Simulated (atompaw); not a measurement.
**Logarithmic derivatives: erbium, PAW (atompaw)**

Er, PAW, made with atompaw 4.2.0.5 (PBE, scalar-relativistic). Core [Kr] 4d10, reference 4f11 5s2 5p6 5d0 6s0 6p0 (charge +3). Waves: 5s (bound): rc 1.70 bohr; 6s (bound, empty): rc 2.90 bohr; 5p (bound): rc 1.80 bohr; 6p (bound, empty): rc 2.90 bohr; 5d (bound, empty): rc 2.90 bohr; 5d channel at -0.55 Ry: rc 2.80 bohr; 4f (bound): rc 0.70 bohr; 4f channel at -1.5 Ry: rc 0.70 bohr. Local part: ultrasoft scheme with l = 4 at 0 Ry, radius 2.90 bohr. Core correction: smooth core density matched at 1.70 bohr. Augmentation charge: sinc compensation charge, radius 2.75 bohr; PAW radius 2.90 bohr; waves and projectors: modrrkj vanderbiltortho.

The phase is arctan(r·u′/u) with u = r·R(r), unwrapped; energies in Ry, scanned from -8 to 5 Ry. A pole is an energy at which the radial function vanishes at the test radius. The pseudo phase is shifted by a multiple of π to meet the all-electron one at the reference energy, and phase errors are pseudo minus all-electron; the curves can meet again beyond the range given. Levels narrower than the energy grid can be missing from the lists of poles.

| channel | radius (bohr) | reference energy (Ry) | poles, all-electron | poles, pseudo | unbroken range about the reference energy with phases within 0.05 rad | phase error 1 Ry above the reference energy (rad) |
| --- | --- | --- | --- | --- | --- | --- |
| s | 2.90 | -1.74 | -6.00, 0.30 | -6.00, 0.12, 4.91 | below 0.9 | -0.009 |
| p | 2.90 | -1.30 | -3.98, 1.67 | -3.98, 1.41 | below 2.3 | -0.011 |
| d | 2.90 | -1.84 | -1.34, 4.07 | -1.34, 4.32 | the whole range | +0.000 |
| f | 2.90 | -2.60 | -2.58, 1.59 | -2.58, 0.93 | below -0.5 | -0.000 |

Phases in the d channel:

| E (Ry) | all-electron | pseudo |
| --- | --- | --- |
| -8.00 | 1.433 | 1.433 |
| -7.52 | 1.427 | 1.427 |
| -7.04 | 1.421 | 1.421 |
| -6.56 | 1.413 | 1.413 |
| -6.08 | 1.404 | 1.405 |
| -5.60 | 1.394 | 1.394 |
| -5.12 | 1.381 | 1.381 |
| -4.64 | 1.364 | 1.365 |
| -4.16 | 1.342 | 1.343 |
| -3.68 | 1.311 | 1.311 |
| -3.20 | 1.258 | 1.259 |
| -2.72 | 1.147 | 1.147 |
| -2.24 | 0.683 | 0.683 |
| -1.76 | -1.228 | -1.228 |
| -1.28 | -1.592 | -1.592 |
| -0.80 | -1.720 | -1.720 |
| -0.32 | -1.827 | -1.827 |
| 0.16 | -1.986 | -1.985 |
| 0.64 | -2.368 | -2.358 |
| 1.12 | -3.480 | -3.436 |
| 1.60 | -4.228 | -4.203 |
| 2.08 | -4.463 | -4.446 |
| 2.56 | -4.568 | -4.555 |
| 3.04 | -4.630 | -4.618 |
| 3.52 | -4.674 | -4.661 |
| 4.00 | -4.708 | -4.693 |
| 4.48 | -4.737 | -4.721 |
| 4.96 | -4.766 | -4.746 |

The atompaw run behind this took 13 s on one thread (processor not recorded).
